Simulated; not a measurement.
CH$_{9}$NOSi, closed shell: at the end structure of a reaction step.

The input file, in.yaml:

```yaml
crystal:
  periodic: [false, false, false]
  atoms:
    - {symbol: Si, position_ang: [0.988751, 0.992326, -0.543384]}
    - {symbol: N, position_ang: [-1.364176, -1.147387, 1.532066]}
    - {symbol: H, position_ang: [1.994186, 0.994643, 0.557724]}
    - {symbol: H, position_ang: [1.465415, 1.956255, -1.578683]}
    - {symbol: O, position_ang: [-0.485951, 1.499302, 0.033927]}
    - {symbol: H, position_ang: [-1.280470, -1.113806, 2.540430]}
    - {symbol: C, position_ang: [0.753769, -0.708640, -1.231660]}
    - {symbol: H, position_ang: [-2.277767, -1.530192, 1.322712]}
    - {symbol: H, position_ang: [-1.350839, -0.190604, 1.192663]}
    - {symbol: H, position_ang: [-0.558226, 2.421996, 0.280463]}
    - {symbol: H, position_ang: [0.338660, -1.359309, -0.456729]}
    - {symbol: H, position_ang: [1.709072, -1.119955, -1.567951]}
    - {symbol: H, position_ang: [0.067576, -0.694627, -2.081580]}
basis:
  gaussian: {orbitals: def2-TZVPP}
hamiltonian: {xc: lda}
```

Command:

```bash
dft run in.yaml --threads 4 --pin off --events-out ev --progress --plain --max-ram 9574MiB
```

The run's output:

```
Functional definition: SPW92
  name "SPW92"
  cite "Dirac, Proc. Camb. Phil. Soc. 26, 376 (1930) doi:10.1017/S0305004100016108"
  cite "Slater, Phys. Rev. 81, 385 (1951) doi:10.1103/PhysRev.81.385"
  cite "Perdew & Wang, Phys. Rev. B 45, 13244 (1992) doi:10.1103/PhysRevB.45.13244"
  exchange = slater_x
  correlation = pw_c
1305 factors; their error is unknown
mean field evaluation 1: about -12509.9216 eV, gradient 1.1e2 eV
mean field evaluation 2: about -12439.4168 eV, gradient 1.9e2 eV
mean field evaluation 4: about -12531.0993 eV, gradient 2.1e1 eV
mean field evaluation 8: about -12531.9942 eV, gradient 9.5e-2 eV
mean field evaluation 16: about -12531.9647 eV, gradient 8.8e-5 eV
mean field -12531.96474425 eV, -460.5412098804 hartree, gradient 2.9e-5 eV, S^2 0.000000; 0 other end points of the search recorded, 0 dependent functions left out
reference -12531.96478731 eV, -460.5412114629 hartree; 22, 22 occupied and 239, 239 virtual orbitals, 1305 factors
Total energy: -12531.96478731 eV, -460.5412114629 hartree
```

Hardware: 4 CPU threads of an Intel Xeon, shared host. Wall time about 2.5 s.
